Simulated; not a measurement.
The cadmium ion Cd3+, 45 electrons, occupied as [Ar] 3d10 4p6 4d9 5s2 (not the ground configuration).

Calculated with a radial shooting solver on a logarithmic mesh with Libxc functionals: scalar-relativistic Kohn-Sham, OLYP, spin-polarised, spherical densities, point nucleus; open shells are filled with parallel spins first (spin-orbit coupling, left out, can overturn this in heavy ions).

Energy parts (hartree):
total: -5586.08439
kinetic: 5812.72264
electron-nucleus: -13421.64906
Hartree: 2177.28225
exchange-correlation: -154.44022

Orbitals (lengths in bohr, moments of r in powers of bohr; r(90%) holds 90 % of the orbital's charge):
| orbital | occ. | eigenvalue (hartree) | <r^2> | <1/r> | r(90%) | <r^4> |
|---|---|---|---|---|---|---|
| 1s up | 1 | -976.8927 | 0.001250 | 50.63 | 0.0546 | 4.066e-06 |
| 1s down | 1 | -976.8925 | 0.001250 | 50.63 | 0.0546 | 4.066e-06 |
| 2s up | 1 | -146.9500 | 0.02043 | 11.52 | 0.203 | 0.0007169 |
| 2s down | 1 | -146.9398 | 0.02043 | 11.52 | 0.203 | 0.0007168 |
| 2p up | 3 | -132.0992 | 0.01610 | 11.11 | 0.187 | 0.0005144 |
| 2p down | 3 | -132.0914 | 0.01610 | 11.11 | 0.187 | 0.0005143 |
| 3s up | 1 | -29.09676 | 0.1465 | 4.068 | 0.527 | 0.03280 |
| 3s down | 1 | -29.09147 | 0.1464 | 4.068 | 0.527 | 0.03277 |
| 3p up | 3 | -24.22322 | 0.1475 | 3.875 | 0.536 | 0.03489 |
| 3p down | 3 | -24.21701 | 0.1475 | 3.876 | 0.536 | 0.03484 |
| 3d up | 5 | -16.60708 | 0.1325 | 3.650 | 0.527 | 0.03260 |
| 3d down | 5 | -16.59750 | 0.1324 | 3.650 | 0.527 | 0.03255 |
| 4p up | 3 | -4.32101 | 0.9803 | 1.465 | 1.36 | 1.466 |
| 4p down | 3 | -4.28332 | 0.9815 | 1.464 | 1.36 | 1.472 |
| 4d up | 5 | -2.15596 | 1.437 | 1.193 | 1.69 | 3.519 |
| 4d down | 4 | -2.12101 | 1.448 | 1.190 | 1.70 | 3.593 |
| 5s up | 1 | -1.34396 | 5.118 | 0.6127 | 3.08 | 38.51 |
| 5s down | 1 | -1.33373 | 5.176 | 0.6079 | 3.09 | 39.36 |

The highest occupied level is 5s down at -36.293 eV. Summed over all electrons, <r^2> = 31.80 bohr^2, which gives a Langevin (diamagnetic) susceptibility term of -25.2 x 10^-6 cm^3/mol.

The calculation behind this took 0.26 s on one thread (processor not recorded).
